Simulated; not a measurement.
Values are calculated unless marked as measured or tabulated.
All-electron atom: Db I in [Rn] 5f14 6d2 7s2 6f1 (not the ground configuration). Code: a radial shooting solver on a logarithmic mesh with Libxc functionals. Model: scalar-relativistic Kohn-Sham, PBEsol, spin-unpolarised, spherical densities, point nucleus.

Normalised radial functions P(r) = r R(r), r in bohr:

| r | 5d | 6p | 6d |
|---|---|---|---|
| 0.003638 | 0.0016 | 0.0284 | 0.0004 |
| 0.005257 | 0.0042 | 0.0479 | 0.0011 |
| 0.007595 | 0.0107 | 0.0780 | 0.0028 |
| 0.01097 | 0.0263 | 0.1197 | 0.0069 |
| 0.01586 | 0.0624 | 0.1668 | 0.0164 |
| 0.02291 | 0.1381 | 0.1964 | 0.0363 |
| 0.0331 | 0.2752 | 0.1626 | 0.0722 |
| 0.04782 | 0.4655 | 0.0208 | 0.1218 |
| 0.0691 | 0.5985 | -0.1884 | 0.1558 |
| 0.09984 | 0.4255 | -0.2542 | 0.1083 |
| 0.1442 | -0.2028 | 0.0280 | -0.0580 |
| 0.2101 | -0.8110 | 0.3626 | -0.2102 |
| 0.3035 | -0.4142 | 0.0774 | -0.0837 |
| 0.4386 | 0.8349 | -0.4953 | 0.2420 |
| 0.6337 | 1.4356 | -0.2179 | 0.2697 |
| 0.9156 | 0.9070 | 0.6799 | -0.1574 |
| 1.323 | 0.2702 | 0.9940 | -0.6029 |
| 1.911 | 0.0356 | 0.6080 | -0.7185 |
| 2.762 | 0.0017 | 0.1891 | -0.5415 |
| 3.99 | 0.0000 | 0.0270 | -0.2703 |
| 5.765 | 0.0000 | 0.0013 | -0.0803 |
| 8.396 | 0.0000 | 0.0000 | -0.0116 |
| 12.13 | 0.0000 | 0.0000 | -0.0007 |
| 17.53 | 0.0000 | 0.0000 | 0.0000 |
| 25.32 | 0.0000 | 0.0000 | 0.0000 |
| 36.59 | 0.0000 | 0.0000 | 0.0000 |
| 52.87 | 0.0000 | 0.0000 | 0.0000 |

5d: eigenvalue -188.10 eV, 2 radial nodes at r = 0.131, 0.346 bohr, <r> = 0.675 bohr, 90 % of the charge inside 0.977 bohr. 6p: eigenvalue -43.871 eV, 4 radial nodes at r = 0.0497, 0.141, 0.318, 0.695 bohr, <r> = 1.41 bohr, 90 % of the charge inside 2.03 bohr. 6d: eigenvalue -8.930 eV, 3 radial nodes at r = 0.129, 0.335, 0.818 bohr, <r> = 2.29 bohr, 90 % of the charge inside 3.53 bohr.

Run time: the calculation behind this took 0.26 s of wall time on one thread (processor not recorded).
